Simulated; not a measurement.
CH6BClSi2 (`ClC1B[SiH2][SiH2]1`), relaxed with RKS PBE0-D4/def2-TZVP from a PBE-D4/def2-SVP geometry. The force threshold is 0.005 eV/Å; the program also tests the step.

Charge 0, multiplicity 1.

Start:

```xyz
11

Cl   -2.519   -0.961    1.313
C    -0.816   -0.804    0.804
B    -0.413   -0.862   -0.675
Si    1.352   -0.095   -1.097
Si   -0.054    1.027    0.490
H    -0.157   -1.206    1.598
H    -1.260   -0.620   -1.519
H     2.624   -0.398   -0.357
H     1.586    0.510   -2.447
H     0.727    1.336    1.731
H    -1.070    2.073    0.159
```

Question: How much energy does the relaxation release, and in how many steps? (Estimate.)

Answer: The calculation gave: 0.04 eV, in 13 steps, 1 of them rejected.

Question: Which bonds change most? (Best estimate.)

Answer: the program gave: Si4–Si5 from 2.399 to 2.368 Å; C2–Si5 from 2.009 to 1.978 Å; B3–H7 from 1.220 to 1.198 Å.

Question: Give the relaxed structure. (Estimate.)

Answer: The calculation gave: 
```xyz
11

Cl   -2.449   -0.960    1.341
C    -0.790   -0.775    0.773
B    -0.437   -0.857   -0.706
Si    1.330   -0.066   -1.075
Si   -0.041    1.037    0.509
H    -0.108   -1.180    1.521
H    -1.296   -0.669   -1.521
H     2.555   -0.480   -0.346
H     1.613    0.523   -2.402
H     0.672    1.373    1.764
H    -1.050    2.054    0.142
```

Wall times of runs on this molecule (11 atoms): PBE0-D4/def2-SVP single point, 1.6 s; PBE0-D4/def2-TZVP relaxation, 69 s; PBE0-D4/def2-TZVP vibrational analysis, 3.8 min. They ran on 4 threads of Arm Neoverse V1 (where recorded). Some hosts were shared, so the times are rough. The program was a development build.
